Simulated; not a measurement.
Reaction (redistribution): `[BH2][AlH][CH3]` + `F[SiH2]OC[SiH3]` → `[BH2][AlH][CH2][SiH3]` + `CO[SiH2]F`

Isolated molecules relaxed with PBE0-D4/def2-TZVP; ΔE leaves out vibrations. CCSD(T)/CBS is the MP2 limit (def2-TZVPP, def2-QZVPP) plus CCSD(T) − MP2 in def2-TZVPP, frozen cores. DFT in def2-TZVPP. B3LYP here is the variant with VWN-RPA as its local correlation; programs differ in this. Each species was taken in one conformer, which may not be the lowest.

```tsv
level	ΔE (kJ/mol)	difference from CCSD(T)/CBS
PBE-D4	-27.3	3.3
r2SCAN-D4	-30.0	0.6
PBE0-D4	-30.3	0.3
B3LYP-D4	-26.3	4.3
ωB97X-V	-28.3	2.3
ωB97M-V	-28.2	2.4
B2PLYP	-27.9	2.7
PBE	-26.7	3.9
r2SCAN	-29.9	0.7
PBE0	-29.7	0.9
B3LYP	-25.2	5.4
HF/def2-TZVPP	-30.1	0.5
MP2/def2-TZVPP	-33.0	-2.4
SCS-MP2/def2-TZVPP	-31.7	-1.1
CCSD/def2-TZVPP	-30.4	0.2
CCSD(T)/def2-TZVPP	-30.7	-0.1
HF/def2-QZVPP	-30.1	0.5
MP2/def2-QZVPP	-33.0	-2.4
SCS-MP2/def2-QZVPP	-31.6	-1.0
HF/CBS(def2)	-30.1	0.5
MP2/CBS(def2)	-32.9	-2.3
CCSD/CBS(def2)	-30.2	0.4
CCSD(T)/CBS	-30.6	0
```

Largest T1 diagnostic among the species: 0.012.

From PBE to PBE0 (25 % exact exchange), in def2-TZVPP and without D4, ΔE moves by −3.1 kJ/mol.

CCSD(T)/CBS has its own doubt, a few kJ/mol and more with outer-core shells, so smaller differences from it don't rank the levels.

Wall times of runs on species here (9 to 12 atoms): PBE-D4/def2-TZVPP single point (4 runs), 2.3 to 3.9 s each; CCSD(T)/def2-TZVPP single point (4 runs), 32 s to 9.5 min each. They ran on 2 to 4 threads of Arm Neoverse V1 or Arm Neoverse V2 (where recorded). Some hosts were shared, and the program was a development build.
